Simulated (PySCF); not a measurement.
A GIAO shielding run with PySCF 2.14.0 with density-fitted response routines (density fitting, non-relativistic, gas phase) on Cu(AsH3)(CN) (N#[C][Cu]<-[AsH3], CH₃AsCuN):

```
{"job": {"kind": "nmr", "xc": "PBE", "basis": {"default": "pcSseg-1", "Cu": "pcSseg-2"}, "pop": false}, "charge": 0, "multiplicity": 1}
Cu    -0.000268    -0.002715    -0.936012
As    -0.007615    -0.028772     1.370652
H      0.540216    -1.223017     2.111187
H     -1.315520     0.092398     2.111979
H      0.751150     1.041590     2.114758
C      0.012326     0.044516    -2.804159
N      0.019702     0.076000    -3.968406
```

Hardware: 1 thread of an Arm Neoverse V2, shared host.

Q: How large is the calculation?

A: 78 electrons, 163 basis functions and 835 auxiliary functions.

Q: How long does it take?

A: 23 s of wall time, with 23 SCF cycles. Times on a shared host scatter by some tens of per cent.

Q: And these other runs on the same molecule and hardware: GIAO shielding at B3LYP/pcSseg-1 (pcSseg-2 on Cu); GIAO shielding at PBE0/pcSseg-1 (pcSseg-2 on Cu); spin–spin coupling at PBE/pcJ-1 (pcSseg-1 on As, pcSseg-1 on Cu)?

A: B3LYP/pcSseg-1 (pcSseg-2 on Cu): 163 functions, 14 s; PBE0/pcSseg-1 (pcSseg-2 on Cu): 163 functions, 18 s; PBE/pcJ-1 (pcSseg-1 on As, pcSseg-1 on Cu): 170 functions, 25 s.
